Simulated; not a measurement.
[Cu(CN)4]- (CuC₄N₄⁻), 9 atoms. Hardware: 4 threads of Intel Xeon 6975P-C on a shared host.

The 6-31G sets use Cartesian d functions. Correlated methods freeze 17 core orbitals.

Task: How many basis functions does each of these runs have, and roughly what does it cost? PBE0-D4/def2-TZVPD, charge 0 doublet at the geometry of the charge -1 singlet, energy; PBE-D4/def2-TZVPD, charge 0 doublet at the geometry of the charge -1 singlet, energy, from earlier orbitals; BLYP-D4/def2-TZVPD, charge -1 singlet, energy, from earlier orbitals; HF/6-31G, charge -1 singlet, energy; RPA@PBE/def2-TZVPD, charge -1 singlet, energy, from earlier orbitals; r2SCAN-D4/def2-TZVPD, charge -1 triplet, energy, from earlier orbitals; MP2/def2-TZVPD, charge -1 singlet, energy, from earlier orbitals; PBE-D4/def2-SVP, charge -1 triplet, energy with a search over starts; PBE0-D4/def2-SVP, charge -1 unrestricted singlet, energy with a search over starts; r2SCAN-D4/def2-TZVPD, charge -1 singlet, energy, from earlier orbitals; PBE0-D4/def2-TZVPD, charge -1 triplet, energy, from earlier orbitals; PBE-D4/def2-TZVPD, charge -1 singlet, energy, from earlier orbitals.

Result: Other jobs shared the machine, so times can vary by a factor of up to 3. A dash marks memory too small to be measured apart from the calling script's.

| run | functions | fitting or Cholesky vectors | wall time | peak host memory (GiB) |
| --- | --- | --- | --- | --- |
| HF/6-31G, charge -1 singlet, energy | 101 | 1319 | 0.55 s | – |
| PBE0-D4/def2-SVP, charge -1 unrestricted singlet, energy with a search over starts | 143 | 1498 | 2.3 s | – |
| PBE-D4/def2-TZVPD, charge -1 singlet, energy, from earlier orbitals | 344 | 1881 | 3.1 s | – |
| BLYP-D4/def2-TZVPD, charge -1 singlet, energy, from earlier orbitals | 344 | 1881 | 3.8 s | – |
| PBE-D4/def2-SVP, charge -1 triplet, energy with a search over starts | 143 | 1704 | 4.8 s | – |
| r2SCAN-D4/def2-TZVPD, charge -1 singlet, energy, from earlier orbitals | 344 | 1881 | 4.8 s | 0.69 |
| RPA@PBE/def2-TZVPD, charge -1 singlet, energy, from earlier orbitals | 344 | 2342 | 9.5 s | 1.4 |
| MP2/def2-TZVPD, charge -1 singlet, energy, from earlier orbitals | 344 | 2342 | 10 s | 1.5 |
| r2SCAN-D4/def2-TZVPD, charge -1 triplet, energy, from earlier orbitals | 344 | 1881 | 12 s | 0.83 |
| PBE-D4/def2-TZVPD, charge 0 doublet at the geometry of the charge -1 singlet, energy, from earlier orbitals | 344 | 1881 | 16 s | 1.7 |
| PBE0-D4/def2-TZVPD, charge -1 triplet, energy, from earlier orbitals | 344 | 1960 | 17 s | 1.6 |
| PBE0-D4/def2-TZVPD, charge 0 doublet at the geometry of the charge -1 singlet, energy | 344 | 1960 | 3 min | 1.8 |
